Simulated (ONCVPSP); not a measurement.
## How hard is this zirconium (Zr) ONCV potential?

ONCVPSP 4.0.1 input, shortened (lines: element, Z, core and valence counts, functional; n l f; lmax; l rc ep ncon nbas qcut; lloc lpopt rc5 dvloc0; l nproj debl; icmod fcfact rcfact), PBE, scalar-relativistic:

```
  Zr 40.00    8    2        4      upf
    1    0    2.00
    2    0    2.00
    2    1    6.00
    3    0    2.00
    3    1    6.00
    3    2   10.00
    4    0    2.00
    4    1    6.00
    4    2    2.00
    5    0    2.00
    2
    0    3.20    0.00    4    8    2.10
    1    2.80    0.04    3    7    2.60
    2    3.00    0.00    3    8    4.80
    4    5    2.00    0.00
    0    2    3.10
    1    1    3.20
    2    1    3.50
    3    3.75    1.60
```

In the p channel the program set the typed energies aside and used 0.050 Ha.

Problem. For each optimised wave give the share of its norm inside rc, the residual kinetic energy above qcut (Ha) and the cutoffs (Ha) for errors of 10, 1, 0.1 and 0.01 mHa per electron.

Solution.

```json
{"wave": "5s", "norm inside rc": "0.385", "residual KE": "6.4e-04", "10 mHa": "1.2", "1 mHa": "2.1", "0.1 mHa": "7.8", "0.01 mHa": "15.8"}
{"wave": "s projector 2", "norm inside rc": "0.217", "residual KE": "3.7e-01", "10 mHa": "18.5", "1 mHa": "22.8", "0.1 mHa": "28.1", "0.01 mHa": "38.4"}
{"wave": "p projector 1", "norm inside rc": "0.216", "residual KE": "4.2e-04", "10 mHa": "1.1", "1 mHa": "2.3", "0.1 mHa": "19.2", "0.01 mHa": "38.6"}
{"wave": "4d", "norm inside rc": "0.781", "residual KE": "1.9e-06", "10 mHa": "6.6", "1 mHa": "8.3", "0.1 mHa": "9.6", "0.01 mHa": "11.1"}
```

The occupied waves need 8.3 Ha and 9.6 Ha for 1 and 0.1 mHa. The cutoffs count occupied waves only; projector 2 of the s channel, the hardest unoccupied one, needs 23 Ha at the loose tolerance. Note: no bound ghost flagged but for a GHOST(-) flag that falls on a real empty level of the atom; GHOST(+) flagged for p at 2.41 eV. 1 of 4 tests not solved or not reliable.

Cost: the ONCVPSP run behind this took 4.2 s of wall time on one thread (processor not recorded).
